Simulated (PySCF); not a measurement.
**Two probes of the same atoms: core binding energy and nuclear shielding**

Cu(acnac)(PH3), C5H11CuNOP (singlet state).
Z-matrix (Å and degrees, PBE0-D3(BJ)/def2-SVP geometry), rows numbered from 1:
```
Cu
O   1  1.9787
C   2  1.2640  1  121.87
C   3  1.5100  2  115.22  1  -179.97
C   3  1.4068  2  126.49  1     0.07
C   5  1.4132  3  126.93  2    -0.21
C   6  1.5097  5  117.29  3  -179.49
N   6  1.3175  5  124.79  3     0.31
H   4  1.0977  3  113.37  2   179.61
H   4  1.1013  3  109.02  2   -58.50
H   4  1.1012  3  109.05  2    57.57
H   5  1.0902  3  116.67  2   180.00
H   7  1.0972  6  112.41  5    -2.05
H   7  1.1019  6  110.18  5  -123.05
H   7  1.1020  6  110.08  5   118.76
H   8  1.0165  1  125.65  2   179.63
P   1  2.1572  2  121.71  3  -179.89
H  17  1.4229  1  119.97  2  -120.75
H  17  1.4229  1  120.02  2   120.96
H  17  1.4247  1  122.61  2     0.07
```

Binding energies: delta-SCF UKS SCAN, pcX-2 on the ionised atom (unc-x2c-TZVPall on a metal), pcseg-1 elsewhere, spin-free X2C (PySCF 2.14.0). Shieldings: GIAO B3LYP/pcSseg-1 (pcSseg-2 on Cu), non-relativistic, same geometry.

```
atom  C 1s (eV)
  C3     291.21
  C4     290.01
  C5     288.77
  C6     290.92
  C7     290.49
```

Problem. What are the absolute isotropic shieldings of these atoms?

Solution. 
```
atom                 environment  C 1s (eV)  isotropic shielding (ppm)
  C5  carbon bonded to 2 C and H     288.77                       80.3
  C4  carbon bonded to C and 3 H     290.01                      149.5
  C7  carbon bonded to C and 3 H     290.49                      150.6
  C6  carbon bonded to 2 C and N     290.92                        5.2
  C3  carbon bonded to 2 C and O     291.21                      -12.4
```

Problem. Among the listed atoms, is the one with the highest binding energy also the least shielded?

Solution. Yes: C3 has both (291.21 eV, -12.4 ppm).

By binding energy: C5 < C4 < C7 < C6 < C3. By shielding: C3 < C6 < C5 < C4 < C7.

Spin contamination (⟨S²⟩ against 0.75 for a pure doublet) is marked for C 1s of C3 (0.94), which makes this value less certain. Geometry: PBE0-D3(BJ)/def2-SVP; no solvent, vibrations or thermal averaging. Metal 2p energies of this one-determinant scheme are less reliable than its 1s energies.

Of two timed runs behind this (inputs of 20 atoms), the shorter took 28 s of wall time and the longer 98 s, on 2 threads of AMD EPYC 9R45. Among them: B3LYP/pcSseg-1 Cu:pcSseg-2 NMR shielding, 28 s. The hosts were shared with other jobs.
